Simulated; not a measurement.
Input (B3LYP-D3(BJ)/def2-TZVP):

Input:
```yaml
crystal:
  periodic: [false, false, false]
  atoms:
    - {symbol: K, position_ang: [-1.04168194, -0.78027738, -0.93095364]}
    - {symbol: I, position_ang: [1.06824311, 0.76802160, 0.88574376]}
basis:
  gaussian:
    orbitals: def2-TZVP
hamiltonian:
  xc: b3lyp
  dispersion: d3bj
total_charge: -1
magnetization: {spin_polarized: true, initial_magnetization: 1}
relax: {f_tol: 0.002, max_steps: 150}
```

End of the output:

```
the calculation of the forces begins
reference -24431.82515597 eV, -897.8530139961 hartree; 23, 22 occupied and 60, 61 virtual orbitals, 835 factors
relax step   2: F+E_penalty+E_count = -24431.89479136 eV  Δ(F+E_penalty+E_count) = -8.657e-3 eV  max|allowed force component| = 1.150e-1 eV/Å  Δτ_max = 0.0197 Å  (27 SCF iters, accepted)
these checks for a lower state are left out or cut short: starts, cluster_reference, orbital_swaps, neighbouring_geometries, increment
integrals: 0.03 GiB planned
835 factors; integrals over basis functions are off by at most 2.5e-4 eV
mean field: 0.45 GiB planned
mean field evaluation 32: about -24431.8326 eV, gradient 2.3e-5 eV
mean field -24431.83257669 eV, -897.8532867026 hartree, gradient 2.3e-5 eV, S^2 0.750105; 0 other end points of the search recorded, 0 dependent functions left out
the calculation of the forces begins
reference -24431.83275503 eV, -897.8532932564 hartree; 23, 22 occupied and 60, 61 virtual orbitals, 835 factors
relax step   3: F+E_penalty+E_count = -24431.90187892 eV  Δ(F+E_penalty+E_count) = -7.088e-3 eV  max|allowed force component| = 1.948e-2 eV/Å  Δτ_max = 0.0359 Å  (32 SCF iters, accepted)
these checks for a lower state are left out or cut short: starts, cluster_reference, orbital_swaps, neighbouring_geometries, increment
integrals: 0.03 GiB planned
835 factors; integrals over basis functions are off by at most 2.5e-4 eV
mean field: 0.45 GiB planned
mean field -24431.83295460 eV, -897.8533005903 hartree, gradient 1.7e-5 eV, S^2 0.750105; 0 other end points of the search recorded, 0 dependent functions left out
the calculation of the forces begins
reference -24431.83313340 eV, -897.8533071612 hartree; 23, 22 occupied and 60, 61 virtual orbitals, 835 factors
relax step   4: F+E_penalty+E_count = -24431.90212720 eV  Δ(F+E_penalty+E_count) = -2.483e-4 eV  max|allowed force component| = 7.842e-4 eV/Å  Δτ_max = 0.0089 Å  (26 SCF iters, accepted)
integrals: 0.03 GiB planned
835 factors; integrals over basis functions are off by at most 2.5e-4 eV
mean field: 0.45 GiB planned
mean field -24431.83295460 eV, -897.8533005903 hartree, gradient 1.7e-5 eV, S^2 0.750105; 1 other end points of the search recorded, 0 dependent functions left out
the calculation of the forces begins
reference -24431.83313340 eV, -897.8533071612 hartree; 23, 22 occupied and 60, 61 virtual orbitals, 835 factors
Total energy: -24431.90230601 eV, -897.8558492076 hartree
Atom 0 at    -1.084392    -0.811619    -0.967728 Å, force     0.000784     0.000575     0.000675 eV/Å
Atom 1 at     1.110953     0.799363     0.922518 Å, force    -0.000784    -0.000575    -0.000675 eV/Å
Dipole moment:     0.462459     0.339360     0.398188 e Å
```
